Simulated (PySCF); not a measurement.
## Towards the basis-set limit for HAt

State: ¹Σ⁺, singlet, closed shell. De refers to H + At. RHF-based CCSD(T) in PySCF 2.14 with H aug-cc-pVTZ, At aug-cc-pVTZ-PP with ECP60 and H aug-cc-pVQZ, At aug-cc-pVQZ-PP with ECP60 (frozen core orbitals: 9; scalar-relativistic core potentials). Correlation energies are extrapolated as n⁻³ (n = 3, 4), Hartree–Fock as (n+1)·exp(−9√n). CV is the change on freezing 4 orbitals instead, in H cc-pVTZ, At cc-pwCVTZ-PP with ECP60.

```
         Level  Re (Å)  ωe (cm⁻¹)  ωexe (cm⁻¹)  αe (cm⁻¹)  De (eV)
    CCSD(T)/TZ  1.7113     2144.0         35.6      0.143    3.060
    CCSD(T)/QZ  1.7078     2147.0         35.6      0.145    3.093
        HF/CBS  1.6846     2284.4         29.0      0.127    1.956
       MP2/CBS  1.6954     2226.9         31.5      0.134    3.027
      CCSD/CBS  1.7044     2166.9         34.6      0.142    3.052
   CCSD(T)/CBS  1.7077     2147.7         35.6      0.145    3.109
CCSD(T)/CBS+CV  1.6961     2161.3         35.9      0.148    3.163
```

Question: How much is left between CCSD(T)/QZ and the basis-set limit, and how much do the triples give at the limit?

Answer: CCSD(T)/CBS less CCSD(T)/QZ: -0.1 mÅ in Re, +0.7 cm⁻¹ in ωe and +0.016 eV in De. CCSD(T)/CBS less CCSD/CBS: +3.3 mÅ in Re, -19.2 cm⁻¹ in ωe and +0.057 eV in De.

Question: What do the later terms add?

Answer: CV: -11.6 mÅ in Re, +13.6 cm⁻¹ in ωe and +0.054 eV in De, each against the row above.

The T1 diagnostic is 0.009. The open-shell atoms are computed with UHF. Spin–orbit coupling, excitations beyond (T) and corrections to the Born–Oppenheimer picture are left out, and spin–orbit coupling matters for open p, d or f shells this heavy.

The whole job (state search and all basis sets along the bond) took about 3.7 min on 4 threads of Arm Neoverse V1 (shared host), peak memory 4.4 GiB.
